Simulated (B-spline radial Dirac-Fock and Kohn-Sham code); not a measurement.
## Radiative decay of the L3 hole in At⁴⁺

System: astatine as At⁴⁺, configuration [Xe] 4f14 5d10 6s2 6p1.

Method: independent-particle radiative and Coulomb Auger rates from relativistic LDA hole-state orbitals, with Dirac-Fock energies. Computed with a B-spline atomic structure program.

```
 line  multipole  energy (eV)  rate (s⁻¹)  share (%)
L3-M1         E1       9887.5    1.54e+14       4.13
L3-M2         E2      10206.1    1.87e+12     0.0501
L3-M3         E2      10791.2    1.69e+12     0.0453
L3-M4         E1      11303.9    2.93e+14       7.86
L3-M5         E1      11424.9    2.58e+15       69.1
L3-N1         E1      13161.7    3.88e+13       1.04
L3-N4         E1      13676.1    5.56e+13       1.49
L3-N5         E1      13703.6    5.05e+14       13.5
L3-N7         E2      14007.9    2.96e+12     0.0794
L3-O1         E1      14009.0    9.00e+12      0.241
L3-O4         E1      14167.9    8.55e+12      0.229
L3-O5         E1      14171.9    7.73e+13       2.07
L3-P1         E1      14198.4    1.75e+12     0.0469
```

The listed lines hold 100.0 % of the radiative rate. The radiative width is 2.45 eV in the length form and 2.49 eV in the velocity form; the two differ because the transition energies are not eigenvalue differences of the potential that gave the orbitals.
